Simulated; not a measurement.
`CC(C)[TeH]` and `CC(F)[TeH]` differ in one atom or group.

PBE0-D4/def2-TZVP geometries, multiplicity 1.

Elements past krypton have def2 core potentials.

```
                                        property  `CC(C)[TeH]`
           HOMO energy (ωB97M-V/def2-TZVPP) / eV         -8.14
            HOMO–LUMO gap (PBE0/def2-TZVPP) / eV          5.43
               HOMO energy (PBE/def2-TZVPP) / eV         -4.98
size of the dipole moment (B3LYP/def2-TZVPP) / D          1.51
  zero-point energy (PBE0-D4/def2-TZVP) / kJ/mol         262.7
             HOMO–LUMO gap (PBE/def2-TZVPP) / eV          3.56
```

Give the same properties after the change, and the shifts. (Estimate.)

The program gave:
```tsv
property	`CC(F)[TeH]`	shift
HOMO energy (ωB97M-V/def2-TZVPP) / eV	-8.43	-0.29
HOMO–LUMO gap (PBE0/def2-TZVPP) / eV	5.35	-0.08
HOMO energy (PBE/def2-TZVPP) / eV	-5.23	-0.25
size of the dipole moment (B3LYP/def2-TZVPP) / D	1.84	0.33
zero-point energy (PBE0-D4/def2-TZVP) / kJ/mol	168.1	-94.6
HOMO–LUMO gap (PBE/def2-TZVPP) / eV	3.46	-0.10
```

With PBE0 the HOMO falls by 0.29 eV and the LUMO falls by 0.36 eV, so the gap narrows by about 0.07 eV. PBE moves the HOMO by -0.25 eV and ωB97M-V by -0.29 eV. The zero-point energy changes by -94.6 kJ/mol with -9 modes. Dipoles are sizes alone; their direction can turn.

B3LYP here is the variant with VWN-RPA as its local correlation; programs differ in this.

Spin–orbit coupling is left out; it splits and shifts lone-pair levels of the heavy atoms by tenths of an eV.

Positive LUMOs are unbound, so they and the gaps depend on the basis.

Wall-clock times of runs on species here (9 to 12 atoms): PBE0-D4/def2-TZVPP single point (2 runs), 2.5 to 4 s each; B97M-V/def2-TZVPP single point (2 runs), 6.5 to 12 s each; wB97M-V/def2-TZVPP single point (2 runs), 8 to 15 s each; PBE0-D4/def2-TZVP relaxation (2 runs), 28 to 33 s each; PBE0-D4/def2-TZVP vibrational analysis (2 runs), 2.1 to 3 min each. They ran on 4 threads of Arm Neoverse V1 or virtual AMD Turin. The hosts were shared with other jobs. The program was a development build.
